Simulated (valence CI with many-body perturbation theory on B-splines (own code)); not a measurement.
Results of a calculation; reference values are marked as such.
Pa19+: what each term of the Hamiltonian does

Level of theory: valence CI with perturbative core correlation (CI+MBPT): four valence electrons over a frozen Dirac-Fock core [Xe] 4f14, a basis of 9 s, 9 p, 10 d, 8 f, 5 g, 3 h, 1 i functions for each j, with the one-electron correlation potential Σ1, the two-electron term Σ2, the three-electron term Σ3, Breit, model QED; selected CI, second order for the rest (own B-spline code, finite nucleus).

No measured spectrum was set against this ion. As an estimate, terms of the open shell hold to 2 to 4 % of their energy, and close levels can change places. Only levels of the ground parity were solved; by the run's estimate the other parity begins above the list, which can be wrong where configurations are misplaced.

Each rung adds one term. CI alone is the Dirac-Coulomb CI over the frozen core; QED comes last and gives the full result, which names the levels. Energies are above (5d3/2^4) J=0 on the same rung, in cm⁻¹.

Levels are named by their leading jj configuration (3d3/2^4 stands for four electrons in 3d with j = 3/2), which in mixed levels can hold well under half, so a name can repeat and another be missing. Letters in brackets count levels of one name in rising energy.

```tsv
Level	CI alone	Σ1	Σ2	Σ3	Breit	QED	Full
(5d3/2^3 5d5/2) J=1	58507	+1181	+245	+310	-1189	+189	59243
(5d3/2^3 5d5/2) J=4	82566	+1232	-1334	-85	-1313	+188	81254
(5d3/2^3 5d5/2) J=2	81500	+1351	-487	+96	-1367	+210	81303
(5d3/2^3 5d5/2) J=3	88853	+1328	-1124	-106	-1341	+203	87813
(5d3/2^2 5d5/2^2) J=0 [a]	133069	+2340	+1262	-5.0	-2311	+372	134727
(5d3/2^2 5d5/2^2) J=2 [a]	137145	+2237	+110	+126	-2231	+354	137742
(5d3/2^2 5d5/2^2) J=4 [a]	139984	+2402	-527	+214	-2478	+378	139974
(5d3/2^2 5d5/2^2) J=3 [a]	142419	+2365	-675	+6.6	-2390	+373	142099
(5d3/2^2 5d5/2^2) J=5	152284	+2405	-1870	-20	-2523	+374	150650
(5d3/2^2 5d5/2^2) J=1	155075	+2435	+169	-68	-2415	+382	155578
(5d3/2^2 5d5/2^2) J=6	159207	+2437	-2559	+47	-2623	+376	156885
(5d3/2^2 5d5/2^2) J=3 [b]	164681	+2373	-1384	-322	-2407	+370	163311
(5d3/2^2 5d5/2^2) J=4 [b]	165864	+2441	-1464	-522	-2523	+378	164175
(5d3/2^2 5d5/2^2) J=2 [b]	166322	+2430	-758	-266	-2453	+379	165655
(5d3/2^2 5d5/2^2) J=2 [c]	185669	+2456	+865	-474	-2409	+382	186489
(5d3/2^2 5d5/2^2) J=4 [c]	194063	+2612	-1691	-439	-2603	+401	192344
(5d3/2^2 5d5/2^2) J=2 [d]	212610	+2584	-979	-880	-2515	+399	211219
(5d3/2 5d5/2^3) J=4 [a]	217833	+3393	+119	-264	-3470	+541	218152
(5d3/2 5d5/2^3) J=3 [a]	217448	+3511	+827	-199	-3518	+557	218626
```

The middle columns are the shifts that each term adds.

Q: How does the ionisation energy move along the ladder, and which term matters most?

A: CI alone 458.06, + Σ1 460.21, + Σ2 461.72, + Σ3 461.74, + Breit 461.46, + QED 461.51 eV. The largest step is Σ1, 2.16 eV. NIST lists 460 ± 4 eV (theoretical).

Time and hardware: the run behind this needed 2.7 min on one thread of Arm Neoverse V1. The host was shared with other jobs.
